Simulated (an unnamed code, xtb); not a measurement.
**Isomers of C2H9GeN in order of energy**

8 gas-phase structures of C2H9GeN, found in a search over its isomers (lower ones may exist). Each was relaxed with GFN2-xTB; where two conformers were screened, the lower at r2SCAN-D4/def2-SVP is listed:

A. `C[N](C)[GeH3]`, a singlet
B. `C[CH2][GeH2][NH2]`, a singlet
C. `C[NH][GeH2][CH3]`, a singlet
D. `CN[CH2][GeH3]`, a singlet
E. a singlet given by its coordinates
F. a singlet given by its coordinates
G. `[CH3][GeH]([CH3])[NH2]`, a singlet
H. `CC[NH][GeH3]`, a singlet

E (Å):

```yaml
atoms:
  - { symbol: C, position_ang: [-0.1162, 0.7844, 2.0301] }
  - { symbol: C, position_ang: [0.5921, -0.2148, -0.7175] }
  - { symbol: Ge, position_ang: [-0.9091, -0.4886, 0.6422] }
  - { symbol: N, position_ang: [-1.9670, 1.3371, -0.2927] }
  - { symbol: H, position_ang: [0.3357, 1.6776, 1.6007] }
  - { symbol: H, position_ang: [0.6653, 0.2597, 2.5777] }
  - { symbol: H, position_ang: [-0.8548, 1.1016, 2.7658] }
  - { symbol: H, position_ang: [0.9461, 0.8131, -0.7824] }
  - { symbol: H, position_ang: [1.4409, -0.8306, -0.4244] }
  - { symbol: H, position_ang: [0.3030, -0.5352, -1.7182] }
  - { symbol: H, position_ang: [-2.7229, 1.6825, 0.2834] }
  - { symbol: H, position_ang: [-1.2435, 2.0413, -0.3468] }
  - { symbol: H, position_ang: [-2.3122, 1.1450, -1.2238] }
```

Close contacts (Å): C1–Ge3 2.04, C2–Ge3 2.04, Ge3–N4 2.31, C1–H5 1.09, C1–H6 1.09, C1–H7 1.09, C2–H8 1.09, C2–H9 1.09, C2–H10 1.09, N4–H11 1.01, N4–H12 1.01, N4–H13 1.01.

F (Å):

| atom | x (Å) | y (Å) | z (Å) |
| --- | --- | --- | --- |
| C | 0.1767 | 0.7122 | 2.0937 |
| C | 0.2685 | 0.7424 | 0.5723 |
| Ge | -0.9257 | 0.5032 | -2.3204 |
| N | -0.9398 | 0.2686 | -0.0832 |
| H | -0.6412 | 1.3413 | 2.4394 |
| H | 0.0067 | -0.3030 | 2.4483 |
| H | 1.1002 | 1.0788 | 2.5325 |
| H | 0.4467 | 1.7615 | 0.2225 |
| H | 1.1009 | 0.1211 | 0.2319 |
| H | -1.1481 | -0.6897 | 0.1799 |
| H | -1.7364 | 0.8414 | 0.1729 |
| H | -1.2018 | 2.0680 | -1.9620 |
| H | -2.5259 | 0.2613 | -2.1462 |

Close contacts (Å): C1–C2 1.52, C2–N4 1.45, Ge3–N4 2.25, C1–H5 1.09, C1–H6 1.09, C1–H7 1.09, C2–H8 1.09, C2–H9 1.09, Ge3–H12 1.63, Ge3–H13 1.63, N4–H10 1.02, N4–H11 1.01.

Problem. Estimate their order in r2SCAN-D4/def2-SVP energy at these geometries, lowest first.

Solution. Calculated order at r2SCAN-D4/def2-SVP: G (0.0), B (9.1), C (14.9), E (17.0), H (19.3), A (26.2), F (27.6), D (31.4) kcal/mol.

Energies above the lowest of each column, in kcal/mol; the last columns are at PBE-D3(BJ)/def2-SVP geometries and were run for some of them only (a dash: not run or not comparable):

| structure | GFN2-xTB | HF/STO-3G | r2SCAN-D4/def2-SVP | PBE-D3(BJ)/def2-SVP | CCSD(T)/def2-SVP + ΔMP2/def2-TZVPP |
| --- | --- | --- | --- | --- | --- |
| G | 5.1 | 0.0 | 0.0 | 0.0 | 0.0 |
| B | 4.1 | 10.1 | 9.1 | 7.9 | 10.9 |
| C | 5.8 | 10.2 | 14.9 | 13.7 | – |
| E | 11.9 | 49.9 | 17.0 | 13.2 | – |
| H | 0.0 | 15.5 | 19.3 | 17.3 | – |
| A | 2.8 | 19.6 | 26.2 | – | – |
| F | 3.0 | 72.2 | 27.6 | – | – |
| D | 13.8 | 26.6 | 31.4 | – | – |

CCSD(T)/def2-SVP + ΔMP2/def2-TZVPP puts G lowest of those it was run on; GFN2-xTB picks H. Some further structures that were screened fall inside this span and aren't listed. Flexible structures stand in one conformer each, not always the lowest. Frequencies (PBE-D3(BJ)/def2-SVP) were run for B, G alone. The ΔMP2 step shifts differences by up to 3.5 kcal/mol, which makes them less sure. ΔMP2 is the change of the MP2 energy from the smaller to the larger basis.

Over these structures GFN2-xTB departs from r2SCAN-D4/def2-SVP by 8.8 kcal/mol on average once a common shift is removed. The r2SCAN-D4/def2-SVP energy: about 1.9 s on a shared host (unnamed code).

Hardware used for the timed runs behind this: 2 threads of Arm Neoverse V2. The machines were shared, and the unnamed code was a development build.
